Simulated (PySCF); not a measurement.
C3F5, charge +1, singlet, geometry from GFN2-xTB (a state made from the parent by changing its charge); DF-PBE/def2-TZVPP (PySCF).

Here is a job for PySCF.
```python
from pyscf import gto, scf, dft

mol = gto.M(
    atom='''
F     2.238536    1.138050   -0.659041
C     1.522294    0.629369    0.201763
C     0.522008    0.068977    0.729416
F     0.173551   -0.344311    1.893734
C    -0.799474   -0.277676   -0.343609
F    -1.784029    0.373745    0.175300
F    -0.529349    0.109709   -1.547454
F    -0.928594   -1.557640   -0.254252
''',
    basis='def2-tzvpp',
    charge=1,
    spin=0,
    verbose=3,
)

mf = dft.RKS(mol)
mf.xc = 'pbe'
mf = mf.density_fit(auxbasis='def2-universal-jkfit')
mf.kernel()
mf.analyze()
```

It wrote (shortened):

```
converged SCF energy = -612.7140793629
**** MO energy ****
MO #1   energy= -24.64800294614    occ= 2
MO #2   energy= -24.5564560416765  occ= 2
MO #3   energy= -24.5435626902141  occ= 2
MO #4   energy= -24.5435606727035  occ= 2
MO #5   energy= -24.5383776705472  occ= 2
MO #6   energy= -10.4003223945107  occ= 2
MO #7   energy= -10.3199278320795  occ= 2
MO #8   energy= -10.2738600202874  occ= 2
MO #9   energy= -1.51749987408273  occ= 2
MO #10  energy= -1.48312656875846  occ= 2
MO #11  energy= -1.42525418056867  occ= 2
MO #12  energy= -1.39346165531704  occ= 2
MO #13  energy= -1.38999603276463  occ= 2
MO #14  energy= -1.0183742995152   occ= 2
MO #15  energy= -0.890647502052358 occ= 2
MO #16  energy= -0.868338241278616 occ= 2
MO #17  energy= -0.813657759814636 occ= 2
MO #18  energy= -0.793392398706717 occ= 2
MO #19  energy= -0.791096985060598 occ= 2
MO #20  energy= -0.784357805894071 occ= 2
MO #21  energy= -0.758989343828103 occ= 2
MO #22  energy= -0.754469108996156 occ= 2
MO #23  energy= -0.688958269339562 occ= 2
MO #24  energy= -0.662039108901897 occ= 2
MO #25  energy= -0.651228378835725 occ= 2
MO #26  energy= -0.651179287514664 occ= 2
MO #27  energy= -0.622916374560008 occ= 2
MO #28  energy= -0.622793095383475 occ= 2
MO #29  energy= -0.593374438557994 occ= 2
MO #30  energy= -0.561408767010892 occ= 2
MO #31  energy= -0.512728156351425 occ= 2
MO #32  energy= -0.436816635105373 occ= 0
MO #33  energy= -0.262880139772261 occ= 0
MO #34  energy= -0.247737430001464 occ= 0
MO #35  energy= -0.179008958497654 occ= 0
MO #36  energy= -0.11704778140998  occ= 0
MO #37  energy= -0.0903432646814407 occ= 0
MO #38  energy= -0.0792493189292322 occ= 0
MO #39  energy= -0.0742576921110787 occ= 0
 ** Mulliken atomic charges  **
charge of    0F =      0.05094
charge of    1C =      0.47845
charge of    2C =      0.18991
charge of    3F =     -0.09818
charge of    4C =      0.81027
charge of    5F =     -0.13107
charge of    6F =     -0.16926
charge of    7F =     -0.13107

WARN: System has nonzero charge 1; the dipole moment is origin-dependent.
Location of origin: [0. 0. 0.]

Dipole moment(X, Y, Z, Debye):  3.26926,  1.38595,  0.27897
```
